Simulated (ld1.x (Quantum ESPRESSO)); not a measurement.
cadmium: excitation energies, all-electron against PAW

```json
{"Element": "cadmium", "Generator": "ld1.x (Quantum ESPRESSO) 7.5", "Type": "PAW", "Functional": "PBE", "Relativity": "scalar-relativistic", "Frozen core": "[Ar] 3d10", "Valence charge": "20", "Reference configuration": "4s2 4p6 4d10 5s0.5 5p0 (charge +1.5)", "Partial waves": "4s (bound): rcut 1.25, rcutus 1.60 bohr; 5s (bound): rcut 1.25, rcutus 1.60 bohr; 4p (bound): rcut 1.45, rcutus 1.60 bohr; 5p (bound, empty): rcut 1.45, rcutus 1.60 bohr; 4d (bound): rcut 0.85, rcutus 1.10 bohr; 4d channel at 2.05 Ry: rcut 0.85, rcutus 1.10 bohr", "Local potential": "all-electron potential smoothed inside 1.05 bohr (lloc = -1)", "Core correction": "a·sin(br)/r model core inside 0.85 bohr", "Augmentation charge": "PSQ, inside the norm-conserving radii"}
```

Energies are relative to the spin-unpolarised reference configuration 4s2 4p6 4d10 5s0.5 5p0; without spin polarisation the order of configurations can differ from experiment. The frozen-core shift is the all-electron ΔE with the core orbitals held at their reference shape minus the fully relaxed ΔE.

Its overlap operator is not positive definite in a basis up to 400 Ry (lowest eigenvalue p -0.19), so the file is unfit for use: the generalised eigenproblem breaks down once the basis is large enough, and its test numbers describe a broken file.

```json
{"valence configuration": "4s2 4p6 4d10 5s2 5p0", "charge": "0", "ΔE all-electron (eV)": "-16.802", "error AE − PS (meV)": "+3.2", "frozen-core shift (meV)": "-3.1"}
{"valence configuration": "4s2 4p6 4d10 5s1 5p0", "charge": "+1", "ΔE all-electron (eV)": "-7.530", "error AE − PS (meV)": "+1.3", "frozen-core shift (meV)": "-1.3"}
{"valence configuration": "4s2 4p6 4d10 5s0 5p0", "charge": "+2", "ΔE all-electron (eV)": "9.597", "error AE − PS (meV)": "-1.6", "frozen-core shift (meV)": "+1.5"}
{"valence configuration": "4s2 4p5 4d10 5s2 5p0", "charge": "+1", "ΔE all-electron (eV)": "57.398", "error AE − PS (meV)": "-19", "frozen-core shift (meV)": "+31"}
{"valence configuration": "4s1 4p6 4d10 5s2 5p0", "charge": "+1", "ΔE all-electron (eV)": "96.714", "error AE − PS (meV)": "+11", "frozen-core shift (meV)": "+29"}
{"valence configuration": "4s2 4p6 4d8 5s0 5p0", "charge": "+4", "ΔE all-electron (eV)": "101.668", "error AE − PS (meV)": "+39", "frozen-core shift (meV)": "+2.4"}
{"valence configuration": "4s2 4p6 4d10 5s1 5p1", "charge": "0", "ΔE all-electron (eV)": "-12.136", "error AE − PS (meV)": "+3.0", "frozen-core shift (meV)": "-2.2"}
```

A variational frozen-core shift is positive and of second order in the change. This column holds negative values, so the frozen-core run of ld1.x carries numerical noise or an error of first order here, and the column gives no more than the rough size of the effect.

The ghost test of this file was not conclusive.

Cost: the calculation behind this took 4.3 s of wall time on one thread (processor not recorded).
